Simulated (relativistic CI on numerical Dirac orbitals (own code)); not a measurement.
## Level scheme of Cf⁶⁰⁺

These numbers are calculated, not measured: Dirac-Coulomb-Breit CI, KLI orbitals optimised for each configuration, model QED, unscaled Slater integrals (own radial code, finite nucleus).

Configuration list (outside the closed core [Ar] 3d10): 4s2 4p6 4d2, 4s2 4p6 4d 4f, 4s2 4p5 4d3, 4s2 4p5 4d2 4f, 4s 4p6 4d3, 4s 4p6 4d2 4f, 4s2 4p6 4f 5s, 4s2 4p6 4d 5s, 4s2 4p6 4d 5p, 4s2 4p6 4f2, 4s2 4p5 4f3, 4s 4p6 4f3, 4s2 4p6 4f 5p, 4s2 4p5 4f2 5p, 4s 4p6 4f2 5p. Double excitations out of closed p, d and f shells are left out; levels of such configurations are missing from the list, as are those of other unlisted configurations, and high levels can miss mixing partners.

The lowest level is 4s2 4p6 4d2 3F_2, with 70 % of that term; Hund's rules for 4s2 4p6 4d2 give 3F with J = 2, in agreement.

```tsv
No.	Configuration	Term	J	E (cm⁻¹)	%	Lifetime (s)	jj configuration (%)
1	4s2 4p6 4d2	3F	2	0	70		4d3/2^2 (99)
2	4s2 4p6 4d2	3P	0	112823	66	9.49e-02	4d3/2^2 (99)
3	4s2 4p6 4d2	3F	3	649558	100	2.04e-07	4d3/2 4d5/2 (100)
4	4s2 4p6 4d2	3P	2	697713	50	4.39e-07	4d3/2 4d5/2 (99)
5	4s2 4p6 4d2	3P	1	716927	99	3.44e-07	4d3/2 4d5/2 (99)
6	4s2 4p6 4d2	1G	4	718042	75	1.61e-04	4d3/2 4d5/2 (99)
7	4s2 4p6 4d2	3F	4	1338000	75	1.57e-07	4d5/2^2 (99)
8	4s2 4p6 4d2	1D	2	1378163	47	1.51e-07	4d5/2^2 (99)
9	4s2 4p6 4d2	1S	0	1495909	66	1.16e-07	4d5/2^2 (99)
10	4s2 4p5 4d3	3D°	2	2034042	28	4.72e-11	4p3/2^3 4d3/2^3 (98)
11	4s2 4p5 4d3	5D°	1	2068295	25	2.92e-11	4p3/2^3 4d3/2^3 (96)
12	4s2 4p5 4d3	3P°	0	2078659	49	6.45e-09	4p3/2^3 4d3/2^3 (99)
13	4s2 4p5 4d3	3F°	3	2093460	26	1.00e-10	4p3/2^3 4d3/2^3 (99)
14	4s2 4p5 4d3	5F°	3	2628255	37	7.07e-11	4p3/2^3 4d3/2^2 4d5/2 (98)
15	4s2 4p5 4d3	5S°	2	2660435	26	5.88e-11	4p3/2^3 4d3/2^2 4d5/2 (98)
16	4s2 4p5 4d3	5G°	4	2663205	31	1.23e-10	4p3/2^3 4d3/2^2 4d5/2 (99)
17	4s2 4p5 4d3	5D°	2	2691608	38	2.90e-11	4p3/2^3 4d3/2^2 4d5/2 (97)
18	4s2 4p5 4d3	5D°	1	2696107	40	4.33e-11	4p3/2^3 4d3/2^2 4d5/2 (99)
19	4s2 4p5 4d3	3G°	5	2708377	33	5.83e-11	4p3/2^3 4d3/2^2 4d5/2 (98)
20	4s2 4p5 4d3	5D°	0	2710162	40	4.77e-11	4p3/2^3 4d3/2^2 4d5/2 (97)
21	4s2 4p5 4d3	3G°	3	2713120	44	4.94e-11	4p3/2^3 4d3/2^2 4d5/2 (98)
22	4s2 4p5 4d3	3F°	4	2713382	29	6.79e-11	4p3/2^3 4d3/2^2 4d5/2 (98)
23	4s2 4p5 4d3	3H°	6	2714496	42	7.86e-03	4p3/2^3 4d3/2^2 4d5/2 (99)
24	4s2 4p5 4d3	3G°	4	2754657	34	1.28e-10	4p3/2^3 4d3/2^2 4d5/2 (99)
25	4s2 4p5 4d3	3D°	2	2761971	33	6.06e-11	4p3/2^3 4d3/2^2 4d5/2 (98)
26	4s2 4p5 4d3	3S°	1	2763156	32	2.63e-11	4p3/2^3 4d3/2^2 4d5/2 (98)
27	4s2 4p5 4d3	3G°	3	2772608	27	3.84e-11	4p3/2^3 4d3/2^2 4d5/2 (97)
28	4s2 4p5 4d3	1H°	5	2805098	32	1.45e-10	4p3/2^3 4d3/2^2 4d5/2 (99)
29	4s2 4p5 4d3	3G°	3	2832398	43	1.98e-12	4p3/2^3 4d3/2^2 4d5/2 (66)
30	4s2 4p5 4d3	3F°	4	2849863	41	2.25e-10	4p3/2^3 4d3/2^2 4d5/2 (98)
```

Energies count from the lowest computed level; ° marks odd parity; lifetimes are radiative, by E1, M1, E2, M2, E3 decay to levels of this space only. Filled j subshells are mostly left out of the jj labels.

The mean weight of the leading LS term, summed over parents, in these 30 levels is 46 %, and that of the leading jj configuration (from the same eigenvectors) 98 %, so jj coupling describes them better and the LS labels are nominal.

At this charge energies of transitions that change n are usually good to better than 1 %, and those within a shell (Δn = 0) to a few per cent.

LS names give the leading component of a level, which can be under half, so a name can repeat, a term be missing and a line seem to break the LS rules.

Run time: the run behind this took 1.2 s (wall time) on one thread of Intel Xeon 6975P-C (Granite Rapids). The host was shared with other jobs.
